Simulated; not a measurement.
Consider the substitution at a C–Se bond: `C[Se][SiH2]F` + `NC(N)O` → `COC(N)N` + `F[SiH2][SeH]`.

Computed with an electronic-structure code on PBE0-D4/def2-TZVP structures; ΔE is electronic, products minus reactants. CCSD(T)/CBS is the MP2 limit (def2-TZVPP, def2-QZVPP) plus CCSD(T) − MP2 in def2-TZVPP, frozen cores. DFT in def2-TZVPP. B3LYP here is the variant with VWN-RPA as its local correlation; programs differ in this. For Se outer-core shells are correlated without core-valence functions, which leaves a few kJ/mol of doubt a bond. Scalar relativity is left out up to krypton. One conformer a species, not always the lowest.

Q: Is it downhill or uphill in electronic energy at CCSD(T)/CBS, and by how much? (Estimate.)

A: the program gave: Uphill: ΔE = +26.5 kJ/mol.

Q: What do these levels give: PBE0-D4, B3LYP-D4, r2SCAN, MP2/def2-TZVPP, MP2/CBS(def2), CCSD/CBS(def2)? (Best estimate.)

A: the program gave: PBE0-D4 24.0, B3LYP-D4 21.5, r2SCAN 22.3, MP2/def2-TZVPP 30.5, MP2/CBS(def2) 33.8, CCSD/CBS(def2) 25.8 kJ/mol.

Largest T1 diagnostic among the species: 0.010.

In def2-TZVPP, CCSD(T) changes the Hartree–Fock value by +7.6 kJ/mol (the triples alone add +0.7 kJ/mol) and MP2 changes it by +14.8 kJ/mol.

Wall times of runs on species here (6 to 13 atoms): PBE0-D4/def2-TZVPP single point (4 runs), 1.9 to 4.2 s each; CCSD(T)/def2-TZVPP single point (4 runs), 60 s to 1.9 min each. They ran on 2 to 4 threads of various AMD EPYC, Arm Neoverse and Intel Xeon processors (where recorded). Some hosts were shared, so the times are rough. The program was a development build.
